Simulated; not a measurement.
Reactions of `CC(O)(F)BCl`.

Gas-phase electronic energies from the program, PBE0-D4/def2-TZVP geometries. CCSD(T)/CBS adds triple-zeta CCSD(T) − MP2 to the extrapolated MP2 energy (def2 sets, frozen cores). This one scheme is used for every species. Functionals use def2-TZVPP. Elements past krypton have def2 core potentials. For Ge, Se, Te outer-core shells are correlated without core-valence functions, which leaves a few kJ/mol of doubt a bond. Scalar relativity is left out up to krypton. Each species was taken in one conformer, which may not be the lowest.

```json
{"reaction": "`CC(O)(F)BCl` + `C=CF` → `C=C(F)BCl` + `CC(O)F`", "CCSD(T)/CBS(def2) (eV)": "?"}
{"reaction": "`CC(O)(F)BCl` + CH₃OH → `COBCl` + `CC(O)F`", "CCSD(T)/CBS(def2) (eV)": "-1.72"}
{"reaction": "`CC(O)(F)BCl` + `[SiH3]S` → `S[SiH2]BCl` + `CC(O)F`", "CCSD(T)/CBS(def2) (eV)": "-0.03"}
{"reaction": "`CC(O)(F)BCl` + `BN` → `BNC` + `OC(F)BCl`", "CCSD(T)/CBS(def2) (eV)": "0.55"}
{"reaction": "`CC(O)(F)BCl` + H₂Se → `CC(O)(F)[SeH]` + `BCl`", "CCSD(T)/CBS(def2) (eV)": "0.26"}
{"reaction": "`CC(O)(F)BCl` + `C[O][GeH]([NH2])[Cl]` → `C[NH][GeH]([Cl])[O]C` + `OC(F)BCl`", "CCSD(T)/CBS(def2) (eV)": "?"}
{"reaction": "`CC(O)(F)BCl` + H₂Te → `ClB[TeH]` + `CC(O)F`", "CCSD(T)/CBS(def2) (eV)": "-0.88"}
```

**Question.** Fill in the missing values. (An estimate is asked.)

**Answer.** The calculation gave: `CC(O)(F)BCl` + `C=CF` → `C=C(F)BCl` + `CC(O)F`: -0.47 eV; `CC(O)(F)BCl` + `C[O][GeH]([NH2])[Cl]` → `C[NH][GeH]([Cl])[O]C` + `OC(F)BCl`: +0.63 eV.

Largest T1 diagnostic: 0.014, for `ClB[TeH]`.

Wall-clock times of runs on species here (3 to 14 atoms): PBE0-D4/def2-TZVPP single point (18 runs), 0.25 to 10 s each on 2 to 4 threads, plus one NVIDIA H100 GPU for one of the runs; PBE0-D4/def2-TZVP vibrational analysis (14 runs), 1.5 s to 3.9 min each on 2 to 4 threads. They ran on various AMD EPYC, Arm Neoverse and Intel Xeon processors (where recorded). Some hosts and some GPUs were shared, so the times are rough. The program was a development build.
